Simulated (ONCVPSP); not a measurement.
**Pseudopotential generation for S: ONCV, BLYP, scalar-relativistic.**

The input file (ONCVPSP 4.0.1):

```
# ATOM AND REFERENCE CONFIGURATION
# atsym  z   nc   nv     iexc    psfile
  S 16.00    3    2  -106131      upf
#
#   n    l    f
    1    0    2.00
    2    0    2.00
    2    1    6.00
    3    0    2.00
    3    1    4.00
#
# PSEUDOPOTENTIAL AND OPTIMIZATION
# lmax
    1
#
#   l,   rc,      ep,       ncon, nbas, qcut
    0    1.30    0.00    4    7    4.60
    1    1.30    0.00    4    7    7.10
#
# LOCAL POTENTIAL
# lloc, lpopt,  rc(5),   dvloc0
    4    5    1.00    3.00
#
# VANDERBILT-KLEINMAN-BYLANDER PROJECTORs
# l, nproj, debl
    0    2    3.80
    1    2    1.60
#
# MODEL CORE CHARGE
# icmod, fcfact, rcfact
    3    3.50    1.55
#
# LOG DERIVATIVE ANALYSIS
# epsh1, epsh2, depsh
   -2.00    5.00    0.02
#
# OUTPUT GRID
# rlmax, drl
    6.00    0.01
#
# TEST CONFIGURATIONS
# ncnf
    4
# nvcnf
#   n    l    f
    2
    3    0    2.00
    3    1    3.00
#
    2
    3    0    2.00
    3    1    2.00
#
    2
    3    0    2.00
    3    1    1.00
#
    2
    3    0    1.00
    3    1    4.00
#
```

Command:

```bash
oncvpsp.x < S.dat > S.out
```

Resulting log (shortened: citation, most of the input echo, consistency checks and plot data are left out):

```
ONCVPSP  (Optimized Norm-Conservinng Vanderbilt PSeudopotential)
scalar-relativistic version 4.0.1

#   n    l    f        energy (Ha)
    1    0    2.00    -8.8470269E+01
    2    0    2.00    -7.7749319E+00
    2    1    6.00    -5.7539650E+00
    3    0    2.00    -6.2888819E-01
    3    1    4.00    -2.5229468E-01

Reference configufation results
  iterations    23
  all-electron total energy (Ha)   -3.99231167D+02

Begin loop to  construct optimized pseudo wave functions
and semi-local pseudopoentials for all angular momenta

   Wellstate for l =  0  n =  5
     eigenvalue =   3.1711
     asymptotic potential =   3.6711
     half-point radius =  2.8955

Calculating optimized projector #   1

 for l=   0

    Fraction of norm inside rc  0.290111
    Optimizing pswf for qcut=   4.61 a_B^-1,  ecut=  10.61 Ha
    Residual kinetic energy error=  3.49D-03 Ha

    Energy error per electron        Cutoff
         Ha          eV             Ha
         0.01000     0.27211        8.79
         0.00100     0.02721       17.38
         0.00010     0.00272       46.20
         0.00001     0.00027       59.21

Calculating optimized projector #   2

 for l=   0

    Fraction of norm inside rc  0.086332
    Optimizing pswf for qcut=   4.61 a_B^-1,  ecut=  10.61 Ha
    Residual kinetic energy error=  1.99D-02 Ha

    Energy error per electron        Cutoff
         Ha          eV             Ha
         0.01000     0.27211       12.27
         0.00100     0.02721       82.35
         0.00010     0.00272      103.67
         0.00001     0.00027      137.57

   Wellstate for l =  1  n =  4
     eigenvalue =   1.3477
     asymptotic potential =   1.8477
     half-point radius =  2.8880

Calculating optimized projector #   1

 for l=   1

    Fraction of norm inside rc  0.185202
    Optimizing pswf for qcut=   7.09 a_B^-1,  ecut=  25.11 Ha
    Residual kinetic energy error=  1.37D-04 Ha

    Energy error per electron        Cutoff
         Ha          eV             Ha
         0.01000     0.27211        4.09
         0.00100     0.02721        6.05
         0.00010     0.00272       36.15
         0.00001     0.00027       85.23

Calculating optimized projector #   2

 for l=   1

    Fraction of norm inside rc  0.153894
    Optimizing pswf for qcut=   7.09 a_B^-1,  ecut=  25.11 Ha
    Residual kinetic energy error=  6.44D-03 Ha

    Energy error per electron        Cutoff
         Ha          eV             Ha
         0.01000     0.27211        8.34
         0.00100     0.02721       91.72
         0.00010     0.00272      118.46
         0.00001     0.00027      144.57

Construct Vanderbilt / Kleinmman-Bylander projectors

B matrix Hermiticity error, ll=   0
   1   2   -2.4394E-04

  Orthonormal projector coefficients  1.0964E+01  2.0358E+00

B matrix Hermiticity error, ll=   1
   1   2    8.4399E-05

  Orthonormal projector coefficients  3.6086E+01  2.0962E+00

Model core correction analysis
  based on d2Exc/dn_idn_j

d2excae - all-electron derivatives

   -3.370247D-02   -2.761153D-02
   -2.761205D-02   -2.552517D-02

d2excps - pseudofunction derivatives with no core correction

   -3.710214D-02   -2.980674D-02
   -2.980824D-02   -2.688213D-02

rms 2nd derivative error    2.400065E-03

rmatch, rhocmatch    0.9246    1.9380

Teter function model core charge with specified parameters

d2excps - pseudofunction derivatives with core correction

   -3.352924D-02   -2.755223D-02
   -2.755290D-02   -2.541558D-02

rms 2nd derivative error    1.107208E-04

Pseudoatom total energy  -10.143484

Diagnostic tests using Vanderbilt-Kleinman-Bylander pseudopotentials
  1 or more projectors used as specified by nproj input data

   l    rcore       rmatch      e in        delta e   norm test  slope test

   0   1.3003484   1.3398298  -0.6288882  -0.0000042   1.0000378   0.9999859
   0   1.3003484   1.3398298   3.1711118   0.0000047   1.0003460   1.0003460

   1   1.3003484   1.3398298  -0.2522947   0.0000043   1.0000355   1.0000220
   1   1.3003484   1.3398298   1.3477053   0.0000204   1.0001719   1.0001719

 Testing for bound ghosts
   n   l    E NL Schr. Eq   E Basis Diag.   E Cutoff

   1   0       -0.628892       -0.612938    110.13

   2   1       -0.252290       -0.203311    130.12

 Testing for highly-localized positive-energy ghosts
       l    <radius>/rc     E Basis Diag.   E Cutoff

       0        0.622275        7.071979    110.13  WARNING - GHOST(+)

       1        0.968808       67.961779    130.12  WARNING - GHOST(+)

       1        0.865064      125.382299    130.12  WARNING - GHOST(+)

Test configuration 0

   n   l     f        eae           eps        diff
   1   0  2.0000  -88.47026915
   2   0  2.0000   -7.77493187
   2   1  6.0000   -5.75396500
   3   0  2.0000   -0.62888819   -0.62889240   -4.21D-06
   3   1  4.0000   -0.25229468   -0.25229040    4.29D-06

    Total energies and differences
      AE_ref= -3.99231167D+02  AE_tst= -3.99231167D+02  dif=  0.00D+00
      PS_ref= -1.01434835D+01  PS_tst= -1.01434835D+01  dif=  1.24D-14
      PSP excitation error= -1.24D-14

Test configuration 1

   n   l     f        eae           eps        diff
   1   0  2.0000  -88.91048422
   2   0  2.0000   -8.20592665
   2   1  6.0000   -6.18595449
   3   0  2.0000   -1.00944167   -1.00941375    2.79D-05
   3   1  3.0000   -0.61164012   -0.61162985    1.03D-05

    Total energies and differences
      AE_ref= -3.99231167D+02  AE_tst= -3.98804184D+02  dif=  4.27D-01
      PS_ref= -1.01434835D+01  PS_tst= -9.71646829D+00  dif=  4.27D-01
      PSP excitation error= -3.28D-05

Test configuration 2

   n   l     f        eae           eps        diff
   1   0  2.0000  -89.44307074
   2   0  2.0000   -8.71988975
   2   1  6.0000   -6.70183449
   3   0  2.0000   -1.44212683   -1.44188753    2.39D-04
   3   1  2.0000   -1.02321292   -1.02300063    2.12D-04

    Total energies and differences
      AE_ref= -3.99231167D+02  AE_tst= -3.97990667D+02  dif=  1.24D+00
      PS_ref= -1.01434835D+01  PS_tst= -8.90298293D+00  dif=  1.24D+00
      PSP excitation error= -2.40D-07

Test configuration 3

   n   l     f        eae           eps        diff
   1   0  2.0000  -90.05903825
   2   0  2.0000   -9.30621224
   2   1  6.0000   -7.29114319
   3   0  2.0000   -1.91582486   -1.91503181    7.93D-04
   3   1  1.0000   -1.47690904   -1.47611500    7.94D-04

    Total energies and differences
      AE_ref= -3.99231167D+02  AE_tst= -3.96743874D+02  dif=  2.49D+00
      PS_ref= -1.01434835D+01  PS_tst= -7.65657976D+00  dif=  2.49D+00
      PSP excitation error=  3.89D-04

Test configuration 4

   n   l     f        eae           eps        diff
   1   0  2.0000  -88.96088706
   2   0  2.0000   -8.25595038
   2   1  6.0000   -6.23530215
   3   0  1.0000   -1.03388264   -1.03381780    6.48D-05
   3   1  4.0000   -0.63244155   -0.63240498    3.66D-05

    Total energies and differences
      AE_ref= -3.99231167D+02  AE_tst= -3.98404543D+02  dif=  8.27D-01
      PS_ref= -1.01434835D+01  PS_tst= -9.31684309D+00  dif=  8.27D-01
      PSP excitation error= -1.70D-05
```

The run took about 2.1 s on one core of a shared server CPU.
